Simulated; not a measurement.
Reactions of C2H8AlN, SMILES `CC[NH][AlH2]`.

Isolated molecules relaxed with PBE0-D4/def2-TZVP; ΔE leaves out vibrations. CCSD(T)/CBS adds triple-zeta CCSD(T) − MP2 to the extrapolated MP2 energy (def2 sets, frozen cores). This one scheme is used for every species. DFT in def2-TZVPP. For As outer-core shells are correlated without core-valence functions, which leaves a few kJ/mol of doubt a bond. Scalar relativity is left out up to krypton. One conformer a species, not always the lowest. Close contacts that the SMILES don't draw, and that count in the energies: S···Al 2.50 Å in `[AlH2][O]CS[SiH3]`.

| reaction | CCSD(T)/CBS(def2) (kJ/mol) |
| --- | --- |
| `CC[NH][AlH2]` + `FC1NCO1` → `CN1COC1F` + `C[NH][AlH2]` | ? |
| `CC[NH][AlH2]` + `OCS[SiH3]` → `[AlH2][O]CS[SiH3]` + `CCN` | -61 |
| `CC[NH][AlH2]` + `NCS` → `NC[S][AlH2]` + `CCN` | -17 |
| `CC[NH][AlH2]` + `N[AsH2]` → `CC[AsH]N` + `[NH2][AlH2]` | ? |
| `CC[NH][AlH2]` + `CC(O)F` → `COC(C)F` + `C[NH][AlH2]` | 51 |
| `CC[NH][AlH2]` + `C1C[SiH2]1` → `[AlH2][CH]1C[SiH2]1` + `CCN` | 71 |
| `CC[NH][AlH2]` + `OB(Cl)Cl` → `CCOB(Cl)Cl` + `[NH2][AlH2]` | 0 |
| `CC[NH][AlH2]` + `CCCO` → `CC[CH](O)[AlH2]` + `CCN` | 132 |
| `CC[NH][AlH2]` + `C[CH2][AlH2]` → `C[CH2][AlH][AlH2]` + `CCN` | ? |

Task: Fill in the missing values. (Estimate.)

Result: The calculation gave: `CC[NH][AlH2]` + `FC1NCO1` → `CN1COC1F` + `C[NH][AlH2]`: +26.0 kJ/mol; `CC[NH][AlH2]` + `N[AsH2]` → `CC[AsH]N` + `[NH2][AlH2]`: -55.8 kJ/mol; `CC[NH][AlH2]` + `C[CH2][AlH2]` → `C[CH2][AlH][AlH2]` + `CCN`: +98.3 kJ/mol.

Largest T1 diagnostic: 0.013, for `[AlH2][O]CS[SiH3]`.

Wall-clock times of runs on species here (5 to 14 atoms): PBE0-D4/def2-TZVPP single point (22 runs), 1.2 to 39 s each; PBE0-D4/def2-TZVP vibrational analysis (17 runs), 45 s to 4.2 min each. They ran on 2 to 4 threads of various AMD EPYC, Arm Neoverse and Intel Xeon processors (where recorded). Some hosts were shared, so the times are rough. The program was a development build.
